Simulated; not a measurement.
Input:

```yaml
crystal:
  periodic: [false, false, false]
  atoms:
    - { symbol: Si, position_ang: [0.0, 0.0, 0.0] }
    - { symbol: Cl, position_ang: [0.0, 0.0, 2.48] }
    - { symbol: H, position_ang: [1.3768, 0.0, -0.4862] }
    - { symbol: F, position_ang: [-0.7489, 1.2974, -0.5295] }
    - { symbol: H, position_ang: [-0.6877, -1.1914, -0.4862] }
    - { symbol: O, position_ang: [-1.879, 0.006, 0.6243] }
    - { symbol: Si, position_ang: [-3.1215, -0.9012, -0.0506] }
    - { symbol: H, position_ang: [-2.6237, -2.2299, -0.3943] }
    - { symbol: H, position_ang: [-4.2127, -1.0249, 0.9115] }
    - { symbol: H, position_ang: [-3.6096, -0.2382, -1.2563] }
    - { symbol: H, position_ang: [-1.3553, 0.0043, 1.769] }
basis:
  gaussian: { orbitals: def2-SVP }
hamiltonian:
  xc: r2scan
relax:
  f_tol: 0.15
  max_steps: 25
  restrain:
    - { distance: [0, 5], at: 2.88, k: 30.0 }
    - { distance: [10, 1], at: 2.57, k: 30.0 }
    - { distance: [0, 1], at: 2.13, k: 30.0 }
    - { distance: [10, 5], at: 1.01, k: 30.0 }
```

Command:

```bash
$ dft run input.yaml --threads 4 --pin off --max-ram 5120MiB --backend cpu --events-out ev --progress --plain --runs-dir out
```

Hardware: 4 threads of Arm Neoverse V2, on a shared host.

Roughly how long does this run take, and how much memory?

27 s, with a peak of 0.19 GiB, for 10 ionic steps.
